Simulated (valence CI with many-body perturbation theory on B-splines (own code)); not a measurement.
**Md⁹⁴⁺: key properties**

Computed by relativistic CI+MBPT: five valence electrons over a frozen Dirac-Fock core [He], radial functions for each j: 9 s, 9 p, 8 d, 6 f, 3 g, 1 h, with the one-electron correlation potential Σ1 (screened to all orders), the two-electron term Σ2, the three-electron term Σ3, Breit, model QED; selected single and double excitations, second order for the rest, scaled by the run's own slope (own B-spline code, finite nucleus).

The last digits are not significant, and no measured levels were compared; by estimate large intervals hold to a few tenths of a per cent, small ones and those within an open d or f shell to about a per cent. Among the levels kept, up to 1900 cm⁻¹ of a level comes from second order outside the variational space, and about a tenth of that is noise between levels of different J, which matters for small intervals.

Levels are named by their leading jj configuration (3d3/2^4 stands for four electrons in 3d with j = 3/2), which in mixed levels can hold well under half, so a name can repeat and another be missing.

Rates and lifetimes use the calculated energies. Strong lines usually hold to 10 to 20 %, long lifetimes can be off by a factor of two.

Task: What is the ground level?

Result: (2s^2 2p1/2^2 2p3/2) J=3/2, composition 50 % 2s2.2p3 2P° + 28 % 2s2.2p3 2D° + 23 % 2s2.2p3 4S°, g = 1.269.

Task: How well does LS coupling describe the low levels?

Result: Among the lowest 20 levels the leading LS term, summed over configurations, holds 64 % on average. For single configurations the figures are 64 % in LS and 100 % in jj coupling. Terms mix most in the J = 3/2 level at 18064 eV, where the leading one holds 36 %.

Task: Name the longest-lived excited levels whose lifetime is computed, and their main decay.

Result: (2s^2 2p1/2 2p3/2^2) J=5/2 at 6358 eV lives 2.50 ps, mostly by M1 to (2s^2 2p1/2^2 2p3/2) J=3/2.

Task: What is the ionisation energy?

Result: 32500 eV; NIST lists 32500 ± 400 eV (theoretical).

Task: Among levels below 23980 eV, which E1 lines absorb most strongly from the ground level?

Result: to (2s^2 2p1/2^2 3d5/2) J=5/2 at 0.06660 nm, f = 0.536; to (2s 2p1/2^2 2p3/2^2) J=3/2 at 0.1748 nm, f = 0.246; to (2s 2p1/2^2 2p3/2 3p1/2) J=5/2 at 0.05369 nm, f = 0.139.

The calculation behind this took 20 s of wall time on one thread of Arm Neoverse V2. The host was shared with other jobs.
